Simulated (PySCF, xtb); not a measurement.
Ge(H)(Me)2(OH) (C₂H₈GeO), SMILES [GeH]([CH3])([OH])[CH3]. One conformer was computed; it need not be the lowest.

Harmonic wavenumbers (cm⁻¹) from GFN2-xTB run with xtb at its own minimum, in rising order: 103, 116, 154, 181, 187, 216, 535, 567, 583, 588, 616, 746, 794, 799, 800, 822, 1322, 1324, 1459, 1464, 1464, 1468, 1954, 3003, 3007, 3024, 3028, 3043, 3047, 3659.

Problem. What does PBE-D3(BJ)/def2-SVP (PySCF) give at its own minimum? (An estimate is asked for; the answer gives what the named calculation found.)

Solution. 108, 118, 144, 166, 196, 208, 564, 575, 593, 655, 676, 718, 806, 812, 816, 900, 1198, 1204, 1379, 1380, 1385, 1392, 2086, 2979, 2980, 3080, 3081, 3094, 3094, 3734. Paired by order, the mean absolute difference is 47 cm⁻¹ and the zero-point energies are 57.3 and 57.4 kcal/mol.
